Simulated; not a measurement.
The numbers below are computed, except where a source is named.
All-electron atom: Sg3+ in [Hg] 5f14 6p5 6d3 7s1 (not the ground configuration). Code: a radial shooting solver on a logarithmic mesh with Libxc functionals. Model: Dirac Kohn-Sham, LDA (Slater exchange, Perdew-Wang correlation), spin-unpolarised, spherical densities, point nucleus; open shells are shared between the two j in proportion to 2j + 1.

Unscreened Slater integrals over Kohn-Sham orbitals (cm^-1). Large and small components are both included. Empty in this configuration: 7p1/2.

\begin{tabular}{lr}
integral & value \\ \hline
F0(6d5/2,6d5/2) & 101280 \\
F2(6d5/2,6d5/2) & 54606 \\
F4(6d5/2,6d5/2) & 36702 \\
F0(6d5/2,7s1/2) & 87252 \\
G2(6d5/2,7s1/2) & 33320 \\
F0(6d5/2,6d3/2) & 103790 \\
F2(6d5/2,6d3/2) & 55782 \\
G2(6d5/2,6d3/2) & 55568 \\
G4(6d5/2,6d3/2) & 37364 \\
F0(6d5/2,5f7/2) & 125570 \\
F2(6d5/2,5f7/2) & 38094 \\
F4(6d5/2,5f7/2) & 19236 \\
G1(6d5/2,5f7/2) & 15339 \\
G3(6d5/2,5f7/2) & 12997 \\
G5(6d5/2,5f7/2) & 10242 \\
F0(6d5/2,7p1/2) & 79309 \\
G3(6d5/2,7p1/2) & 20094 \\
F0(7s1/2,7s1/2) & 79454 \\
F0(7s1/2,6d3/2) & 88577 \\
G2(7s1/2,6d3/2) & 30406 \\
F0(7s1/2,5f7/2) & 100100 \\
G3(7s1/2,5f7/2) & 5515.8 \\
F0(7s1/2,7p1/2) & 73836 \\
G1(7s1/2,7p1/2) & 49844 \\
F0(6d3/2,6d3/2) & 106560 \\
F2(6d3/2,6d3/2) & 57374 \\
F0(6d3/2,5f7/2) & 131350 \\
F2(6d3/2,5f7/2) & 42091 \\
G3(6d3/2,5f7/2) & 15419 \\
G5(6d3/2,5f7/2) & 12038 \\
F0(6d3/2,7p1/2) & 80245 \\
G1(6d3/2,7p1/2) & 24164 \\
F0(5f7/2,5f7/2) & 228860 \\
F2(5f7/2,5f7/2) & 115260 \\
F4(5f7/2,5f7/2) & 76114 \\
F6(5f7/2,5f7/2) & 56249 \\
F0(5f7/2,7p1/2) & 88707 \\
G4(5f7/2,7p1/2) & 4091.0 \\
F0(7p1/2,7p1/2) & 69560 \\
\end{tabular}

Cost: the run behind this took 0.34 s of wall time on one thread of Arm Neoverse N1. The host was shared with other jobs.
